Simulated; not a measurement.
**Energy profile**

The step: CH₅Al ([CH3][AlH2]) + SiH₄O ([OH][SiH3]) → CH₆Si ([CH3][SiH3]) + AlH₃O ([OH][AlH2]); bonds formed: C2–Si5; dative contacts that become bonds: Al1–O6; bonds broken: Al1–C2, Si5–O6 (atoms numbered as in the saddle structure below).

Al1  (-0.061, -1.498, 0.532)
C2  (-1.196, 0.287, 0.223)
H3  (-0.550, -2.486, -0.607)
H4  (-0.056, -1.910, 2.063)
Si5  (0.644, 1.058, -0.556)
O6  (1.395, -0.541, 0.068)
H7  (-0.336, 1.879, -1.347)
H8  (1.103, 1.944, 0.538)
H9  (1.689, 0.976, -1.641)
H10  (-1.633, -0.372, 1.013)
H11  (-1.357, 1.259, 0.695)
H12  (-1.861, 0.208, -0.635)
H13  (2.220, -0.803, -0.346)
(Å)

Electronic energies by CCSD(T) at an estimated basis limit (MP2 extrapolated from triple and quadruple zeta, plus CCSD(T) − MP2 in triple zeta), on PBE0-D4/def2-TZVP structures; CH$_{9}$AlOSi, closed shell; no counterpoise correction. Basis: def2-TZVPP and def2-QZVPP; cores frozen in the correlated methods. Extrapolation: Hartree–Fock as exp(−7.88 √X), correlation as X^−2.97.

Question: Give the profile in kJ/mol, counted from the separated reactants. (An estimate is asked for; the value comes from the calculation.)

Answer: By the calculation:
```tsv
point	kJ/mol
separated: CH$_{5}$Al (linked as [CH3][AlH2]; Al1, C2, H3, H4, H10, H11, H12; singlet) + SiH$_{4}$O (linked as [OH][SiH3]; Si5, O6, H7, H8, H9, H13; singlet)	0.0
start structure	-81.4
saddle	11.8
end structure	-67.8
separated: AlH$_{3}$O (linked as [OH][AlH2]; Al1, H3, H4, O6, H13; singlet) + CH$_{6}$Si (linked as [CH3][SiH3]; C2, Si5, H7, H8, H9, H10, H11, H12; singlet)	-58.2
```

T1 diagnostic: at most 0.013.

Ligand swaps between two centres remove the fluorinated layer in thermal atomic layer etching, and scramble precursors in the gas phase.

For scale, one of the runs: CCSD(T)/def2-TZVPP, 272 basis functions, launched by `dft run in.yaml --threads 4 --pin off --events-out ev --progress --plain --max-ram 9574MiB`. Hardware: 4 CPU threads of an Intel Xeon, shared host. Wall time 2.7 min; peak host memory 6.8 GiB.
